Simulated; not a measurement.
Candidate structures and what became of them. [CH2(OH)]−. Multiplicity 1 throughout.

Method: PBE-D3(BJ)/def2-TZVPD, restricted as run.

```csv
,start,first stationary point,final structure,point group,ΔE (kcal/mol)
A,"T-shaped, trans H/H",minimum,"same bonds, pyramidal, angles summing to 311°",Cs,0.0
B,"T-shaped, trans H/O",minimum,"same bonds, pyramidal, angles summing to 311°",Cs,0.0
C,"pyramidal, angles summing to 284°",minimum,"same bonds, pyramidal, angles summing to 316°; against A: sorted bond angles differing by up to 9°; H–C–O–H torsions 55° against 126°",Cs,2.8
D,trigonal planar,minimum,"same bonds, pyramidal, angles summing to 316°; against A: sorted bond angles differing by up to 9°; H–C–O–H torsions 55° against 126°",Cs,2.8
```

ΔE is the electronic energy of the final structure above the lowest one found. Bonds are judged by distance (1.2 times the sum of covalent radii, 1.32 for bridging hydrogen, 1.5 where pieces are held stiffly; atoms across a flat four-ring of two O, N, S or halogen bridges, and doubly bridged s-block atoms, are not joined). A few starts can't show that the lowest structure is among them.
A, B: The run left the plane of its flat start without a push: numerical noise or an electronic solution of lower symmetry broke it.
